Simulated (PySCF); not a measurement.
A species of formula C7H10OSSi has this rotational fingerprint, computed with PBE0/pcSseg-1 in PySCF (dipole) on a GFN2-xTB geometry, gas phase:

```
Rotational constants : A = 1345, B = 792.1, C = 553.5 MHz
Dipole components    : |μa| = 0.95 D, |μb| = 3.45 D, |μc| = 0.23 D
Inertial defect      : -100.58 u·Å²
κ                    : -0.40
```

Question: Which structure is it? (One computed conformer of each.)
A. `[CH2:1]=[C:2]1[CH:3]=[C:4]([O:5][SiH3:6])/[C:7]1=[CH:8]/[S:9][CH3:10]` with C3–C4–O5–Si6 -178°, C7–C8–S9–C10 -176°
B. `[CH3:1][C@@H:2]1[CH2:3][S:4][Si@H:5]1[c:6]1[cH:7][cH:8][cH:9][o:10]1` with S4–Si5–C6–C7 26°, C1–C2–C3–S4 -137°, C2–C3–S4–Si5 12°, C3–S4–Si5–C6 -126°, C1–C2–Si5–S4 131°
C. `[CH3:1][C:2]#[C:3]/[CH:4]=[CH:5]\[Si@H:6]1[O:7][CH2:8][CH2:9][S:10]1` with C4–C5–Si6–O7 162°, C5–Si6–O7–C8 139°, Si6–O7–C8–C9 -41°, O7–C8–C9–S10 45°, C8–C9–S10–Si6 -27°
D. `[CH3:1][O:2][c:3]1[cH:4][cH:5][c:6]([S:7][SiH3:8])[cH:9][cH:10]1` with C1–O2–C3–C4 3°, C5–C6–S7–Si8 94°
E. `[CH:1]#[C:2][CH2:3][C@@H:4]1[CH2:5][SiH2:6][CH:7]=[CH:8][S@:9]1=[O:10]` with C2–C3–C4–C5 -72°, C3–C4–C5–Si6 -173°, C4–C5–Si6–C7 2°, C5–Si6–C7–C8 28°, C7–C8–S9–O10 -164°
F. `[CH3:1][C:2](=[O:3])[CH2:4][SiH2:5][c:6]1[cH:7][cH:8][cH:9][s:10]1` with C1–C2–C4–Si5 -97°, C2–C4–Si5–C6 177°, C4–Si5–C6–C7 3°

Answer: E. It is C#CC[C@@H]1C[SiH2]C=C[S@]1=O, an asymmetric top, point group C1. The candidates at the same level (rigid rotor, commonest isotopes):

```json
{"SMILES": "CC(=O)C[SiH2]c1cccs1", "A (MHz)": "2849", "B (MHz)": "416.0", "C (MHz)": "392.1", "μa (D)": "1.94", "μb (D)": "1.90", "μc (D)": "2.11", "Δ (u·Å²)": "-103.36", "point group": "C1", "rotor": "near-prolate asymmetric top"}
{"SMILES": "CC#C/C=C\\[Si@H]1OCCS1", "A (MHz)": "1903", "B (MHz)": "516.2", "C (MHz)": "456.2", "μa (D)": "0.40", "μb (D)": "0.02", "μc (D)": "0.33", "Δ (u·Å²)": "-136.83", "point group": "C1", "rotor": "near-prolate asymmetric top"}
{"SMILES": "COc1ccc(S[SiH3])cc1", "A (MHz)": "2749", "B (MHz)": "441.4", "C (MHz)": "432.0", "μa (D)": "1.92", "μb (D)": "1.24", "μc (D)": "1.45", "Δ (u·Å²)": "-159.09", "point group": "C1", "rotor": "near-prolate asymmetric top"}
{"SMILES": "C[C@@H]1CS[Si@H]1c1ccco1", "A (MHz)": "1933", "B (MHz)": "593.6", "C (MHz)": "512.6", "μa (D)": "1.04", "μb (D)": "1.75", "μc (D)": "1.30", "Δ (u·Å²)": "-126.77", "point group": "C1", "rotor": "asymmetric top"}
{"SMILES": "C#CC[C@@H]1C[SiH2]C=C[S@]1=O", "A (MHz)": "1345", "B (MHz)": "792.1", "C (MHz)": "553.5", "μa (D)": "0.95", "μb (D)": "3.45", "μc (D)": "0.23", "Δ (u·Å²)": "-100.58", "point group": "C1", "rotor": "asymmetric top"}
{"SMILES": "C=C1C=C(O[SiH3])/C1=C/SC", "A (MHz)": "1175", "B (MHz)": "672.1", "C (MHz)": "431.0", "μa (D)": "0.48", "μb (D)": "3.10", "μc (D)": "0.09", "Δ (u·Å²)": "-9.50", "point group": "near Cs", "rotor": "asymmetric top"}
```

`CC(=O)C[SiH2]c1cccs1` has A 112 % too high; `C[C@@H]1CS[Si@H]1c1ccco1` has A 44 % too high; `CC#C/C=C\[Si@H]1OCCS1` has A 41 % too high; `C=C1C=C(O[SiH3])/C1=C/SC` has C 22 % too low; `COc1ccc(S[SiH3])cc1` has A 104 % too high. No structure here is proved a minimum.

Run times: 6 timed runs behind this (PBE0/pcSseg-1 NMR shielding; inputs of 20 atoms) took 55 s to 1.8 min of wall time each (median 70 s), on one thread of various Arm Neoverse processors. The hosts were shared with other jobs.
